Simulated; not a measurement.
Reactions of C₂H₇BO₂ (`BOCCO`).

Gas-phase electronic energies from the program, PBE0-D4/def2-TZVP geometries. CBS: MP2 limit from def2 TZ/QZ plus the TZ coupled-cluster correction, frozen cores. This one scheme is used for every species. Functionals use def2-TZVPP. For As, Ge outer-core shells are correlated without core-valence functions, which leaves a few kJ/mol of doubt a bond. Scalar relativity is left out up to krypton. Each species was taken in one conformer, which may not be the lowest.

```
                                                               reaction  B2PLYP (kJ/mol)  r2SCAN-D4 (kJ/mol)  ωB97M-V (kJ/mol)  ωB97X-V (kJ/mol)  CCSD(T)/CBS(def2) (kJ/mol)
                                  `BOCCO` + arsine → `OCC[AsH2]` + `BO`              -45                 -44               -46               -42                         -51
                         `BOCCO` + `[SH][GeH3]` → `OC[S][GeH3]` + `BOC`               18                  14                19                20                          18
                            `BOCCO` + `B[SiH2]O` → `BO[SiH2]B` + `OCCO`                0                  -1                -1                -2                          -1
                                          `BOCCO` + H₂S → `BS` + `OCCO`               44                  36                42                42                          42
                                         `BOCCO` + H–F → `BOCF` + CH₃OH               27                  27                29                26                          41
                                `BOCCO` + `N=CCl` → `B/N=C\Cl` + `OCCO`               18                   8                20                23                          24
                               `BOCCO` + silanol → `BOCO[SiH3]` + CH₃OH               31                  31                32                30                          36
`BOCCO` + `[SiH3][SiH2]N[SiH2]Cl` → `BN([SiH2][SiH3])[SiH2]Cl` + `OCCO`               23                  19                18                20                          18
                            `BOCCO` + `N[SiH2]N` → `N[SiH2]NCO` + `BOC`               16                  16                17                15                          19
                            `BOCCO` + `C=C(S)Cl` → `BSC(=C)Cl` + `OCCO`               45                  35                43                44                          41
```

Largest T1 diagnostic: 0.015, for `BS`.

Wall times of runs on species here (2 to 15 atoms): PBE0-D4/def2-TZVPP single point (25 runs), 0.15 to 8 s each on 2 to 4 threads, plus one NVIDIA H100 GPU for one of the runs; B97M-V/def2-TZVPP single point (20 runs), 0.45 to 14 s each on 2 to 4 threads; PBE0-D4/def2-TZVP relaxation (25 runs), 0.6 to 84 s each on 2 to 4 threads, plus one NVIDIA H100 GPU for one of the runs; PBE0-D4/def2-TZVP vibrational analysis (20 runs), 1.2 s to 6.3 min each on 2 to 4 threads. They ran on various AMD EPYC, Arm Neoverse and Intel Xeon processors (where recorded). Some hosts and some GPUs were shared with other jobs. The program was a development build.
